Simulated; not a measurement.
Ds, 110 electrons, occupied as [Rn] 5f14 6d9 7s1 (a chosen configuration; the ground configuration is not known).

All-electron calculation, scalar-relativistic Kohn-Sham, LDA (Slater exchange, Perdew-Wang correlation), spin-polarised, spherical densities, point nucleus; open shells are filled with parallel spins first (spin-orbit coupling, left out, can overturn this in heavy ions). Program: a radial shooting solver on a logarithmic mesh with Libxc functionals.

Energy parts (eV):
part                       energy
total                 -1218526.00
kinetic                1613177.42
electron-nucleus      -3250488.60
Hartree                 436196.17
exchange-correlation    -17410.98

Orbitals (lengths in bohr, moments of r in powers of bohr; r(90%) holds 90 % of the orbital's charge):
\begin{tabular}{lrrr}
orbital & occ. & eigenvalue (eV) & r(90%) \\ \hline
1s up & 1 & -184096.0 & 0.0192 \\
1s down & 1 & -184096.0 & 0.0192 \\
2s up & 1 & -37147.69 & 0.0671 \\
2s down & 1 & -37147.65 & 0.0671 \\
2p up & 3 & -28075.82 & 0.0701 \\
2p down & 3 & -28075.78 & 0.0701 \\
3s up & 1 & -9892.660 & 0.163 \\
3s down & 1 & -9892.639 & 0.163 \\
3p up & 3 & -7471.392 & 0.180 \\
3p down & 3 & -7471.370 & 0.180 \\
3d up & 5 & -5984.218 & 0.171 \\
3d down & 5 & -5984.190 & 0.171 \\
4s up & 1 & -2789.021 & 0.338 \\
4s down & 1 & -2788.986 & 0.338 \\
4p up & 3 & -2007.118 & 0.382 \\
4p down & 3 & -2007.082 & 0.382 \\
4d up & 5 & -1441.330 & 0.402 \\
4d down & 5 & -1441.291 & 0.402 \\
4f up & 7 & -907.4404 & 0.396 \\
4f down & 7 & -907.4031 & 0.396 \\
5s up & 1 & -705.5530 & 0.658 \\
5s down & 1 & -705.4837 & 0.658 \\
5p up & 3 & -446.7168 & 0.767 \\
5p down & 3 & -446.6459 & 0.767 \\
5d up & 5 & -242.6211 & 0.885 \\
5d down & 5 & -242.5382 & 0.885 \\
5f up & 7 & -55.7869 & 1.14 \\
5f down & 7 & -55.6412 & 1.14 \\
6s up & 1 & -119.9588 & 1.37 \\
6s down & 1 & -119.6936 & 1.37 \\
6p up & 3 & -53.1580 & 1.76 \\
6p down & 3 & -52.6718 & 1.76 \\
6d up & 5 & -6.2733 & 3.02 \\
6d down & 4 & -5.4801 & 3.04 \\
7s up & 1 & -8.7521 & 3.85 \\
7s down & 0 & -7.9083 & 3.93 \\
7p up & 0 & -1.1299 & 7.24 \\
7p down & 0 & -0.7565 & 8.08 \\
\end{tabular}

The highest occupied level is 6d down at -5.480 eV. The configuration is held as typed, so some empty levels lie below it. Spin moment in Bohr magnetons: 2.

Run time: the calculation behind this took 0.58 s of wall time on one thread (processor not recorded).
